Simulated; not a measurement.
C2H8O2Si can be A, `OC(O)C[SiH3]`, or B, `C[SiH2]OCO`.

Calculated with an electronic-structure code (gas phase, PBE0-D4/def2-TZVP geometries, no zero-point term in ΔE). CCSD(T)/CBS is the MP2 limit (def2-TZVPP, def2-QZVPP) plus CCSD(T) − MP2 in def2-TZVPP, frozen cores. Functionals use def2-TZVPP. B3LYP here is the variant with VWN-RPA as its local correlation; programs differ in this. One conformer a species, not always the lowest.

Which is lower in electronic energy at CCSD(T)/CBS, and by how much? (Estimate.)

The program gave: B, by 116.6 kJ/mol.

Give E(B) − E(A) in kJ/mol with B3LYP-D4, ωB97M-V, r2SCAN-D4, MP2/def2-TZVPP, HF/def2-TZVPP, CCSD/def2-TZVPP, CCSD(T)/def2-TZVPP. (An estimate is asked.)

The program gave: B3LYP-D4 -121.4, ωB97M-V -116.0, r2SCAN-D4 -117.6, MP2/def2-TZVPP -118.9, HF/def2-TZVPP -135.8, CCSD/def2-TZVPP -118.4, CCSD(T)/def2-TZVPP -115.3. None reverses the order clearly.

Largest T1 diagnostic: 0.011.

The D4 term adds +3.7 kJ/mol with B3LYP and +1.9 kJ/mol with PBE0; it sums over pairs of atoms, weighted by their polarisabilities, and B3LYP, whose exchange is more repulsive, gets the larger term. In def2-TZVPP, CCSD(T) changes the Hartree–Fock value by +20.5 kJ/mol (the triples alone add +3.1 kJ/mol) and MP2 changes it by +16.8 kJ/mol.

Wall times of runs on species here (13 atoms): PBE0-D4/def2-TZVPP single point (2 runs), 2.6 to 5.5 s each; B97M-V/def2-TZVPP single point, 12 s; PBE0-D4/def2-TZVP relaxation (2 runs), 27 to 31 s each; CCSD(T)/def2-TZVPP single point (2 runs), 3.5 to 4.7 min each. They ran on 4 threads of Arm Neoverse V1 or Arm Neoverse V2 (where recorded). Some hosts were shared with other jobs. The program was a development build.
